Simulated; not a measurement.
Fe3+, configuration [Ne] 3s1.75 3p6 3d5 4s0.25 (fractional occupations, a model configuration). All-electron calculation, scalar-relativistic Kohn-Sham, PBE, spin-unpolarised, spherical densities, point nucleus. Program: a radial shooting solver on a logarithmic mesh with Libxc functionals.

Normalised radial functions P(r) = r R(r), r in bohr:

r             2p       4s
0.002528  0.0038   0.0276
0.00292   0.0050   0.0315
0.003345  0.0064   0.0356
0.003833  0.0083   0.0401
0.004391  0.0107   0.0452
0.005031  0.0138   0.0507
0.00581   0.0180   0.0572
0.006657  0.0232   0.0639
0.007626  0.0299   0.0711
0.008737  0.0384   0.0787
0.01001   0.0493   0.0868
0.01156   0.0640   0.0957
0.01324   0.0818   0.1042
0.01517   0.1043   0.1125
0.01739   0.1326   0.1204
0.02008   0.1701   0.1277
0.023     0.2144   0.1331
0.02635   0.2689   0.1364
0.03019   0.3352   0.1368
0.03459   0.4152   0.1335
0.03995   0.5165   0.1248
0.04577   0.6292   0.1108
0.05244   0.7590   0.0904
0.06008   0.9054   0.0631
0.06883   1.0667   0.0287
0.07949   1.2493  -0.0149
0.09107   1.4265  -0.0612
0.1043    1.5996  -0.1099
0.1195    1.7574  -0.1573
0.1369    1.8868  -0.1984
0.1582    1.9773  -0.2286
0.1812    2.0052  -0.2380
0.2076    1.9674  -0.2232
0.2378    1.8600  -0.1804
0.2725    1.6869  -0.1090
0.3147    1.4454  -0.0068
0.3605    1.1834   0.1053
0.4131    0.9133   0.2183
0.4732    0.6602   0.3147
0.5422    0.4433   0.3760
0.6262    0.2655   0.3847
0.7174    0.1485   0.3301
0.8219    0.0747   0.2143
0.9416    0.0333   0.0476
1.079     0.0130  -0.1509
1.246     0.0041  -0.3677
1.427     0.0011  -0.5504
1.635     0.0003  -0.6865
1.874     0.0000  -0.7584
2.164     0.0000  -0.7564
2.479     0.0000  -0.6862
2.84      0.0000  -0.5673
3.254     0.0000  -0.4251
3.728     0.0000  -0.2860
4.305     0.0000  -0.1648
4.933     0.0000  -0.0853
5.651     0.0000  -0.0380
6.474     0.0000  -0.0143
7.418     0.0000  -0.0045
8.566     0.0000  -0.0010
9.814     0.0000  -0.0002
11.24     0.0000  0.0000

2p: eigenvalue -739.72 eV, 0 radial nodes, <r> = 0.235 bohr, 90 % of the charge inside 0.386 bohr. 4s: eigenvalue -32.055 eV, 3 radial nodes at r = 0.0758, 0.317, 0.974 bohr, <r> = 2.25 bohr, 90 % of the charge inside 3.26 bohr.

The calculation behind this needed 0.11 s on one thread (processor not recorded).
